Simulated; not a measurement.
Program: an electronic-structure code.

input.yaml

```yaml
crystal:
  periodic: [false, false, false]
  atoms:
    - { symbol: Si, position_ang: [1.435933, 0.907352, 0.295955] }
    - { symbol: "N", position_ang: [1.822189, -0.76786, 0.243192] }
    - { symbol: O, position_ang: [0.069744, 1.337685, -0.571273] }
    - { symbol: Si, position_ang: [-0.686565, 1.053139, -2.020503] }
    - { symbol: H, position_ang: [2.598781, 1.633999, -0.284396] }
    - { symbol: H, position_ang: [1.158755, 1.306052, 1.697292] }
    - { symbol: H, position_ang: [-0.671327, -1.149006, 2.345138] }
    - { symbol: C, position_ang: [-1.448792, -1.148237, 1.566574] }
    - { symbol: H, position_ang: [1.267145, -1.466294, 0.725964] }
    - { symbol: H, position_ang: [2.351132, -1.169784, -0.523426] }
    - { symbol: H, position_ang: [-1.673293, 2.139538, -2.266807] }
    - { symbol: H, position_ang: [0.303472, 1.028445, -3.140421] }
    - { symbol: H, position_ang: [-1.400236, -0.257623, -1.992775] }
    - { symbol: H, position_ang: [-1.441047, -0.182369, 1.043783] }
    - { symbol: H, position_ang: [-1.25611, -1.955583, 0.843688] }
    - { symbol: H, position_ang: [-2.429582, -1.309354, 2.038017] }
basis:
  gaussian: { orbitals: def2-SVP }
hamiltonian:
  xc: b3lyp
  dispersion: d4
neb:
  order_check: false
  images: 7
  f_tol: 0.03
  max_iterations: 8
  final_atoms:
    - { symbol: Si, position_ang: [-0.00925839, 1.06418924, 0.84346474] }
    - { symbol: "N", position_ang: [1.38727819, -2.22290561, -0.2449669] }
    - { symbol: O, position_ang: [-0.19813407, 0.56764279, -0.74296157] }
    - { symbol: Si, position_ang: [-0.44041367, 1.07547743, -2.3093058] }
    - { symbol: H, position_ang: [1.44938548, 1.1962013, 1.13418833] }
    - { symbol: H, position_ang: [-0.65138081, 2.40403066, 1.00822712] }
    - { symbol: H, position_ang: [0.7280326, -2.81278422, 0.26531212] }
    - { symbol: C, position_ang: [-0.78832829, -0.21386556, 1.96385853] }
    - { symbol: H, position_ang: [0.85723162, -1.42266415, -0.59396503] }
    - { symbol: H, position_ang: [2.04511181, -1.85706622, 0.4455814] }
    - { symbol: H, position_ang: [-1.12040071, 2.40545903, -2.3153771] }
    - { symbol: H, position_ang: [0.86550365, 1.19135322, -3.01882093] }
    - { symbol: H, position_ang: [-1.29862286, 0.07689144, -3.00432623] }
    - { symbol: H, position_ang: [-1.86811684, -0.31175598, 1.7682199] }
    - { symbol: H, position_ang: [-0.30985821, -1.18752174, 1.77542098] }
    - { symbol: H, position_ang: [-0.64783052, 0.04741837, 3.02545244] }
  initial_path:
    images:
      - { positions_ang: [[1.435933, 0.907352, 0.295955], [1.822189, -0.76786, 0.243192], [0.069744, 1.337685, -0.571273], [-0.686565, 1.053139, -2.020503], [2.598781, 1.633999, -0.284396], [1.158755, 1.306052, 1.697292], [-0.671327, -1.149006, 2.345138], [-1.448792, -1.148237, 1.566574], [1.267145, -1.466294, 0.725964], [2.351132, -1.169784, -0.523426], [-1.673293, 2.139538, -2.266807], [0.303472, 1.028445, -3.140421], [-1.400236, -0.257623, -1.992775], [-1.441047, -0.182369, 1.043783], [-1.25611, -1.955583, 0.843688], [-2.429582, -1.309354, 2.038017]] }
      - { positions_ang: [[1.189729, 0.84346175, 0.38518413], [1.68686354, -0.88731992, 0.22694527], [-0.02681137, 1.18725296, -0.62217588], [-0.65302914, 1.07102106, -2.09360785], [2.405565, 1.51642659, -0.05997281], [0.82165047, 1.41511606, 1.62921521], [-0.45897495, -1.19992449, 1.99137223], [-1.289818, -1.05158647, 1.60525558], [1.26635289, -1.4887029, 0.34895456], [2.3015889, -1.25891241, -0.24089629], [-1.52890964, 2.22499539, -2.29155303], [0.40629519, 1.03343722, -3.11576623], [-1.42609581, -0.16162134, -2.1957249], [-1.50564858, -0.17043904, 1.19641495], [-1.24963545, -1.90821843, 1.02024835], [-1.93892306, -1.16488603, 2.21610872]] }
      - { positions_ang: [[0.94352501, 0.77957149, 0.47441326], [1.55153808, -1.00677983, 0.21069854], [-0.12336673, 1.03682092, -0.67307876], [-0.61949328, 1.08890312, -2.1667127], [2.21234901, 1.39885418, 0.16445037], [0.48454593, 1.52418011, 1.56113843], [-0.2466229, -1.25084298, 1.63760646], [-1.13084401, -0.95493594, 1.64393716], [1.26556078, -1.5111118, -0.02805489], [2.25204581, -1.34804081, 0.04163341], [-1.38452627, 2.31045278, -2.31629906], [0.50911838, 1.03842944, -3.09111147], [-1.45195563, -0.06561968, -2.39867479], [-1.57025015, -0.15850909, 1.34904691], [-1.2431609, -1.86085385, 1.1968087], [-1.44826411, -1.02041806, 2.39420043]] }
      - { positions_ang: [[0.69732101, 0.71568124, 0.56364239], [1.41621262, -1.12623975, 0.1944518], [-0.2199221, 0.88638888, -0.72398164], [-0.58595742, 1.10678518, -2.23981755], [2.01913301, 1.28128177, 0.38887356], [0.1474414, 1.63324417, 1.49306164], [-0.03427086, -1.30176147, 1.28384068], [-0.97187001, -0.85828541, 1.68261874], [1.26476867, -1.5335207, -0.40506433], [2.20250271, -1.43716922, 0.32416312], [-1.24014291, 2.39591018, -2.34104509], [0.61194157, 1.04342166, -3.0664567], [-1.47781544, 0.03038198, -2.60162469], [-1.63485173, -0.14657913, 1.50167886], [-1.23668635, -1.81348928, 1.37336905], [-0.95760517, -0.8759501, 2.57229215]] }
      - { positions_ang: [[0.45111701, 0.65179098, 0.65287152], [1.28088716, -1.24569966, 0.17820507], [-0.31647746, 0.73595683, -0.77488452], [-0.55242157, 1.12466724, -2.31292239], [1.82591702, 1.16370936, 0.61329675], [-0.18966313, 1.74230823, 1.42498486], [0.17808119, -1.35267996, 0.93007491], [-0.81289602, -0.76163488, 1.72130032], [1.26397656, -1.5559296, -0.78207377], [2.15295961, -1.52629763, 0.60669282], [-1.09575955, 2.48136757, -2.36579113], [0.71476476, 1.04841388, -3.04180194], [-1.50367526, 0.12638364, -2.80457458], [-1.6994533, -0.13464918, 1.65431082], [-1.2302118, -1.76612471, 1.5499294], [-0.46694622, -0.73148213, 2.75038386]] }
      - { positions_ang: [[0.33602316, 0.75489055, 0.70051983], [1.30748491, -1.49000115, 0.07241208], [-0.28689161, 0.69387832, -0.76690379], [-0.52441959, 1.11236979, -2.31201825], [1.73178413, 1.17183235, 0.74351964], [-0.30509255, 1.90773884, 1.32079542], [0.31556904, -1.71770602, 0.76388421], [-0.80675409, -0.62469255, 1.78193987], [1.16229032, -1.52261324, -0.73504659], [2.12599766, -1.60898977, 0.56641497], [-1.10191984, 2.46239043, -2.35318762], [0.75244949, 1.08414872, -3.03605669], [-1.45241216, 0.11401059, -2.85451249], [-1.74161919, -0.17892588, 1.68278809], [-1.0001234, -1.62147397, 1.6063023], [-0.5121673, -0.53675701, 2.81915101]] }
      - { positions_ang: [[0.22092931, 0.85799011, 0.74816813], [1.33408267, -1.73430264, -0.03338091], [-0.25730576, 0.65179981, -0.75892305], [-0.49641762, 1.10007234, -2.3111141], [1.63765125, 1.17995533, 0.87374254], [-0.42052197, 2.07316944, 1.21660599], [0.4530569, -2.08273209, 0.59769351], [-0.80061215, -0.48775022, 1.84257942], [1.06060409, -1.48929687, -0.6880194], [2.09903571, -1.69168192, 0.52613711], [-1.10808013, 2.4434133, -2.34058412], [0.79013421, 1.11988355, -3.03031143], [-1.40114906, 0.10163754, -2.9044504], [-1.78378507, -0.22320258, 1.71126536], [-0.77003501, -1.47682323, 1.66267519], [-0.55738837, -0.34203188, 2.88791815]] }
      - { positions_ang: [[0.10583546, 0.96108968, 0.79581644], [1.36068043, -1.97860412, -0.13917391], [-0.22771992, 0.6097213, -0.75094231], [-0.46841564, 1.08777488, -2.31020995], [1.54351837, 1.18807832, 1.00396544], [-0.53595139, 2.23860005, 1.11241655], [0.59054475, -2.44775816, 0.43150282], [-0.79447022, -0.35080789, 1.90321897], [0.95891785, -1.45598051, -0.64099222], [2.07207376, -1.77437407, 0.48585925], [-1.11424042, 2.42443617, -2.32798061], [0.82781893, 1.15561839, -3.02456618], [-1.34988596, 0.08926449, -2.95438831], [-1.82595096, -0.26747928, 1.73974263], [-0.53994661, -1.33217248, 1.71904808], [-0.60260944, -0.14730676, 2.9566853]] }
      - { positions_ang: [[-0.00925839, 1.06418924, 0.84346474], [1.38727819, -2.22290561, -0.2449669], [-0.19813407, 0.56764279, -0.74296157], [-0.44041367, 1.07547743, -2.3093058], [1.44938548, 1.1962013, 1.13418833], [-0.65138081, 2.40403066, 1.00822712], [0.7280326, -2.81278422, 0.26531212], [-0.78832829, -0.21386556, 1.96385853], [0.85723162, -1.42266415, -0.59396503], [2.04511181, -1.85706622, 0.4455814], [-1.12040071, 2.40545903, -2.3153771], [0.86550365, 1.19135322, -3.01882093], [-1.29862286, 0.07689144, -3.00432623], [-1.86811684, -0.31175598, 1.7682199], [-0.30985821, -1.18752174, 1.77542098], [-0.64783052, 0.04741837, 3.02545244]] }
  spring: -5.0
```

Run as:

```bash
$ dft run input.yaml --threads 4 --pin off --max-ram 5120MiB --backend cpu --events-out ev --progress --plain --runs-dir out
```

**Question.** Does this input run?

**Answer.** The program refused the input.

```
Error: invalid value for `neb.spring`: must be finite and > 0; got -5 eV/Å²
```

Timing: the B3LYP-D4/def2-SVP path search behind this (16 atoms in its input) lasted 0.04 s of wall time on 4 threads of Arm Neoverse N1. The host was shared, and the program was a development build.
